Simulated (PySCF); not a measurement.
Members of one series of related molecules.

All values: CAM-B3LYP/def2-SVPD (PySCF) at PBE0-D3(BJ)/def2-SVP geometries, gas phase, one conformer each. Core orbitals are frozen in the response; Δα² is half the sum of the squared differences of the principal polarisabilities. The calculation is non-relativistic, for germanium too.

(1) Rank by polarisability anisotropy Δα, lowest first.
A. `[NH2:1][C@H:2]1[CH:3]=[CH:4][CH2:5][GeH2:6]1` with H–N1–C2–C3 -56° and 61°, N1–C2–C3–C4 129°, C3–C4–C5–Ge6 -8°, C4–C5–Ge6–C2 9°, N1–C2–Ge6–C5 -134°
B. `[SiH3:1][CH2:2][C@@H:3]1[CH:4]=[CH:5][CH2:6][GeH2:7]1` with Si1–C2–C3–C4 -173°
C. `[CH2:1]=[N:2][C@@H:3]1[CH:4]=[CH:5][CH2:6][GeH2:7]1` with C1–N2–C3–C4 -132°
D. `[CH3:1][O:2][C@@H:3]1[CH:4]=[CH:5][CH2:6][GeH2:7]1` with C1–O2–C3–C4 -172°, O2–C3–C4–C5 -130°, C4–C5–C6–Ge7 7°, C5–C6–Ge7–C3 -9°, O2–C3–Ge7–C6 127°
E. `[OH:1][CH2:2][C@H:3]1[CH:4]=[CH:5][CH2:6][GeH2:7]1` with H–O1–C2–C3 -178°, O1–C2–C3–C4 -66°, C2–C3–C4–C5 108°, C4–C5–C6–Ge7 11°, C5–C6–Ge7–C3 -15°, C2–C3–Ge7–C6 -105°
F. `CC#C[C@H]1C=C[CH2][GeH2]1`

(2) Rank by dipole moment, highest first.
A. `[SiH3:1][O:2][C@H:3]1[CH:4]=[CH:5][CH2:6][GeH2:7]1` with Si1–O2–C3–C4 76°
B. `[F:1][CH:2]([F:3])[O:4][C@@H:5]1[CH:6]=[CH:7][CH2:8][GeH2:9]1` with F1–C2–O4–C5 -67°, C2–O4–C5–C6 -163°, O4–C5–C6–C7 -132°, C6–C7–C8–Ge9 8°, C7–C8–Ge9–C5 -11°, O4–C5–Ge9–C8 130°
C. `[H]/[N:1]=[CH:2]\[C@@H:3]1[CH:4]=[CH:5][CH2:6][GeH2:7]1` with N1–C2–C3–C4 18°, C2–C3–C4–C5 -107°, C4–C5–C6–Ge7 -9°, C5–C6–Ge7–C3 13°, C2–C3–Ge7–C6 107°
D. `CC#C[C@H]1C=C[CH2][GeH2]1`
E. `[CH3:1][C:2](=[O:3])[NH:4][C@@H:5]1[CH:6]=[CH:7][CH2:8][GeH2:9]1` with C1–C2–N4–C5 177°, C2–N4–C5–C6 157°, N4–C5–C6–C7 -136°, C6–C7–C8–Ge9 12°, C7–C8–Ge9–C5 -16°, N4–C5–Ge9–C8 139°
F. `F[C@@H]1C=C[CH2][GeH2]1`

(3) Rank by HOMO energy, lowest first.
A. `[SiH3]C[C@@H]1C=C[CH2][GeH2]1`
B. `CO[C@@H]1C=C[CH2][GeH2]1`
C. `[GeH2]1[C@@H](C=C[CH2]1)F`
D. `OC[C@H]1C=C[CH2][GeH2]1`
E. `CC#C[C@H]1C=C[CH2][GeH2]1`
F. `[SiH3]O[C@H]1C=C[CH2][GeH2]1`

Results:

(1) E (2.78 Å³), A (3.62 Å³), D (4.47 Å³), B (5.92 Å³), C (6.35 Å³), F (7.74 Å³).

(2) E (3.46 D), B (3.14 D), C (2.99 D), F (2.28 D), A (1.27 D), D (0.38 D).

(3) C (-8.85 eV), F (-8.58 eV), A (-8.42 eV), D (-8.26 eV), B (-8.13 eV), E (-7.94 eV).

All values together:

| SMILES | formula | μ (D) | HOMO (eV) | LUMO (eV) | α (Å³) | Δα (Å³) | electrons | α per electron (Å³) | ΔSCF removal energy (eV) |
| --- | --- | --- | --- | --- | --- | --- | --- | --- | --- |
| Cl[C@H]1C=C[CH2][GeH2]1 | C4H7ClGe | 2.39 | -8.82 | 0.57 | 13.19 | 3.89 | 80 | 0.165 | 9.55 |
| [H]/N=C\[C@@H]1C=C[CH2][GeH2]1 | C5H9GeN | 2.99 | -8.76 | 0.81 | 13.75 | 2.94 | 78 | 0.176 | 9.50 |
| C=N[C@@H]1C=C[CH2][GeH2]1 | C5H9GeN | 1.29 | -8.40 | 0.56 | 14.39 | 6.35 | 78 | 0.184 | 9.04 |
| [SiH3]C[C@@H]1C=C[CH2][GeH2]1 | C5H12GeSi | 0.95 | -8.42 | 1.06 | 17.00 | 5.92 | 88 | 0.193 | 9.07 |
| OC[C@H]1C=C[CH2][GeH2]1 | C5H10GeO | 1.66 | -8.26 | 0.93 | 13.57 | 2.78 | 80 | 0.170 | 8.96 |
| N[C@H]1C=C[CH2][GeH2]1 | C4H9GeN | 1.46 | -8.06 | 1.08 | 12.51 | 3.62 | 72 | 0.174 | 8.80 |
| FC(F)O[C@@H]1C=C[CH2][GeH2]1 | C5H8F2GeO | 3.14 | -8.74 | 0.94 | 13.75 | 4.50 | 96 | 0.143 | 9.42 |
| CO[C@@H]1C=C[CH2][GeH2]1 | C5H10GeO | 1.08 | -8.13 | 1.12 | 13.77 | 4.47 | 80 | 0.172 | 8.79 |
| [SiH3]O[C@H]1C=C[CH2][GeH2]1 | C4H10GeOSi | 1.27 | -8.58 | 0.87 | 15.69 | 5.12 | 88 | 0.178 | 9.20 |
| F[C@@H]1C=C[CH2][GeH2]1 | C4H7FGe | 2.28 | -8.85 | 0.92 | 11.18 | 3.09 | 72 | 0.155 | 9.63 |
| CC#C[C@H]1C=C[CH2][GeH2]1 | C7H10Ge | 0.38 | -7.94 | 1.07 | 16.58 | 7.74 | 84 | 0.197 | 8.59 |
| CC(=O)N[C@@H]1C=C[CH2][GeH2]1 | C6H11GeNO | 3.46 | -8.31 | 0.97 | 16.19 | 6.23 | 94 | 0.172 | 8.91 |

Conformers: `[Cl:1][C@H:2]1[CH:3]=[CH:4][CH2:5][GeH2:6]1` with Cl1–C2–C3–C4 113°, C3–C4–C5–Ge6 6°, C4–C5–Ge6–C2 -8°, Cl1–C2–Ge6–C5 -111°; `[H]/[N:1]=[CH:2]\[C@@H:3]1[CH:4]=[CH:5][CH2:6][GeH2:7]1` with N1–C2–C3–C4 18°, C2–C3–C4–C5 -107°, C4–C5–C6–Ge7 -9°, C5–C6–Ge7–C3 13°, C2–C3–Ge7–C6 107°; `[CH2:1]=[N:2][C@@H:3]1[CH:4]=[CH:5][CH2:6][GeH2:7]1` with C1–N2–C3–C4 -132°; `[SiH3:1][CH2:2][C@@H:3]1[CH:4]=[CH:5][CH2:6][GeH2:7]1` with Si1–C2–C3–C4 -173°; `[OH:1][CH2:2][C@H:3]1[CH:4]=[CH:5][CH2:6][GeH2:7]1` with H–O1–C2–C3 -178°, O1–C2–C3–C4 -66°, C2–C3–C4–C5 108°, C4–C5–C6–Ge7 11°, C5–C6–Ge7–C3 -15°, C2–C3–Ge7–C6 -105°; `[NH2:1][C@H:2]1[CH:3]=[CH:4][CH2:5][GeH2:6]1` with H–N1–C2–C3 -56° and 61°, N1–C2–C3–C4 129°, C3–C4–C5–Ge6 -8°, C4–C5–Ge6–C2 9°, N1–C2–Ge6–C5 -134°; `[F:1][CH:2]([F:3])[O:4][C@@H:5]1[CH:6]=[CH:7][CH2:8][GeH2:9]1` with F1–C2–O4–C5 -67°, C2–O4–C5–C6 -163°, O4–C5–C6–C7 -132°, C6–C7–C8–Ge9 8°, C7–C8–Ge9–C5 -11°, O4–C5–Ge9–C8 130°; `[CH3:1][O:2][C@@H:3]1[CH:4]=[CH:5][CH2:6][GeH2:7]1` with C1–O2–C3–C4 -172°, O2–C3–C4–C5 -130°, C4–C5–C6–Ge7 7°, C5–C6–Ge7–C3 -9°, O2–C3–Ge7–C6 127°; `[SiH3:1][O:2][C@H:3]1[CH:4]=[CH:5][CH2:6][GeH2:7]1` with Si1–O2–C3–C4 76°; `[CH3:1][C:2](=[O:3])[NH:4][C@@H:5]1[CH:6]=[CH:7][CH2:8][GeH2:9]1` with C1–C2–N4–C5 177°, C2–N4–C5–C6 157°, N4–C5–C6–C7 -136°, C6–C7–C8–Ge9 12°, C7–C8–Ge9–C5 -16°, N4–C5–Ge9–C8 139°.

Question: By how much does the ΔSCF value exceed −ε(HOMO) over the species that have both?

Answer: By 0.60 to 0.78 eV, 0.68 eV on average, over 12 species.

Cost: 12 timed runs behind this (TDDFT CAM-B3LYP/def2-SVPD; inputs of 13 to 20 atoms) took 2.4 to 19 min of wall time each (median 5.2 min), on one thread of various Arm Neoverse processors. The hosts were shared with other jobs, which can slow a run.
